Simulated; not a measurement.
Isolated molecules relaxed with PBE0-D4/def2-TZVP; ΔE leaves out vibrations. CBS: MP2 limit from def2 TZ/QZ plus the TZ coupled-cluster correction, frozen cores. Functionals use def2-TZVPP. B3LYP here is the variant with VWN-RPA as its local correlation; programs differ in this. One conformer a species, not always the lowest.

Consider the formal exchange of groups at a B–C bond: `CB(Cl)CF` + `OC(O)(O)O[SiH3]` → `FCB(Cl)O[SiH3]` + `CC(O)(O)O`.

`CB(Cl)CF`:

```xyz
10

C    -0.886   -0.176    1.068
B     0.389   -0.351    0.209
Cl    1.720   -1.384    0.723
C     0.609    0.374   -1.164
F    -0.461    1.181   -1.527
H    -0.955    0.874    1.379
H    -1.776   -0.344    0.453
H    -0.925   -0.809    1.954
H     0.772   -0.361   -1.964
H     1.513    0.996   -1.131
```

`OC(O)(O)O[SiH3]`:

```xyz
12

O     0.590    1.336   -0.476
C     0.597    0.338    0.484
O     0.722    0.961    1.715
O     1.639   -0.518    0.202
O    -0.555   -0.417    0.485
Si   -1.320   -0.909   -0.909
H     0.091    2.077   -0.116
H     0.511    0.306    2.388
H     2.428    0.023    0.091
H    -2.258   -1.962   -0.458
H    -2.085    0.213   -1.508
H    -0.359   -1.448   -1.899
```

`FCB(Cl)O[SiH3]`:

```xyz
11

F    -1.599    1.213    1.724
C    -1.446   -0.138    1.474
B    -0.379   -0.435    0.359
Cl   -0.105   -2.149   -0.038
O     0.297    0.526   -0.269
Si    1.460    0.529   -1.462
H    -1.165   -0.637    2.410
H    -2.420   -0.552    1.185
H     1.786    1.950   -1.708
H     2.656   -0.206   -0.989
H     0.915   -0.101   -2.687
```

`CC(O)(O)O`:

```xyz
11

C    -0.633    0.423    0.879
C     0.111   -0.147   -0.312
O     1.478   -0.045   -0.026
O    -0.200    0.507   -1.501
O    -0.245   -1.465   -0.584
H    -0.388   -0.135    1.785
H    -1.704    0.360    0.691
H    -0.351    1.464    1.042
H     1.938   -0.412   -0.790
H     0.038    1.431   -1.385
H    -0.044   -1.980    0.202
```

```csv
level,ΔE (kJ/mol),difference from CCSD(T)/CBS
PBE-D4,-109.2,11.3
r2SCAN-D4,-110.4,10.1
PBE0-D4,-109.0,11.5
B3LYP-D4,-116.0,4.5
ωB97X-V,-109.9,10.6
ωB97M-V,-111.3,9.2
B2PLYP,-118.6,1.9
PBE,-109.6,10.9
r2SCAN,-110.5,10.0
PBE0,-109.4,11.1
B3LYP,-116.6,3.9
HF/def2-TZVPP,-115.8,4.7
MP2/def2-TZVPP,-120.9,-0.4
SCS-MP2/def2-TZVPP,-121.9,-1.4
CCSD/def2-TZVPP,-117.4,3.1
CCSD(T)/def2-TZVPP,-117.3,3.2
HF/def2-QZVPP,-117.7,2.8
MP2/def2-QZVPP,-123.3,-2.8
SCS-MP2/def2-QZVPP,-124.4,-3.9
HF/CBS(def2),-117.9,2.6
MP2/CBS(def2),-124.0,-3.5
CCSD/CBS(def2),-120.5,0.0
CCSD(T)/CBS,-120.5,0
```

Largest T1 diagnostic among the species: 0.012.

CCSD(T)/CBS has its own doubt, a few kJ/mol and more with outer-core shells, so smaller differences from it don't rank the levels.

Wall-clock times of runs on species here (10 to 12 atoms): PBE-D4/def2-TZVPP single point (4 runs), 0.9 to 2.5 s each; r2SCAN-D4/def2-TZVPP single point (4 runs), 1.4 to 4.9 s each; B97M-V/def2-TZVPP single point, 5.5 s; wB97M-V/def2-TZVPP single point (4 runs), 3 to 12 s each; PBE0-D4/def2-TZVP relaxation (4 runs), 8 to 60 s each; CCSD(T)/def2-TZVPP single point (4 runs), 41 s to 5.5 min each. They ran on 4 threads of various AMD EPYC, Arm Neoverse and Intel Xeon processors. The hosts were shared with other jobs. The program was a development build.
